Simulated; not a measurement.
Reaction (redistribution): `C[O][In]([Cl])[Br]` + `[OH][Y]([Cl])[Cl]` → `C[O][In]([OH])[Br]` + `[Cl][Y]([Cl])[Cl]`

Gas-phase electronic energies from the program, PBE0-D4/def2-TZVP geometries. CBS: MP2 limit from def2 TZ/QZ plus the TZ coupled-cluster correction, frozen cores. Elements past krypton have def2 core potentials. For Br, In, Y outer-core shells are correlated without core-valence functions, which leaves a few kJ/mol of doubt a bond. Scalar relativity is left out up to krypton. Each species was taken in one conformer, which may not be the lowest.

```csv
level,ΔE (kJ/mol)
MP2/CBS(def2),42.6
CCSD/CBS(def2),42.3
```

Problem. What does CCSD(T)/CBS give? (Estimate.)

Solution. The program gave: +41.0 kJ/mol. The listed levels differ from it by 1.6, 1.3 kJ/mol.

Largest T1 diagnostic among the species: 0.015.

CCSD(T)/CBS has its own doubt, a few kJ/mol and more with outer-core shells, so smaller differences from it don't rank the levels.

Wall times of runs on species here: PBE0-D4/def2-TZVP vibrational analysis (2 runs), 47 s to 2.2 min each. They ran on 2 to 4 threads of AMD EPYC 7R13 (where recorded), plus one NVIDIA H100 GPU for one of the runs. Some shared hosts and GPUs; development build.
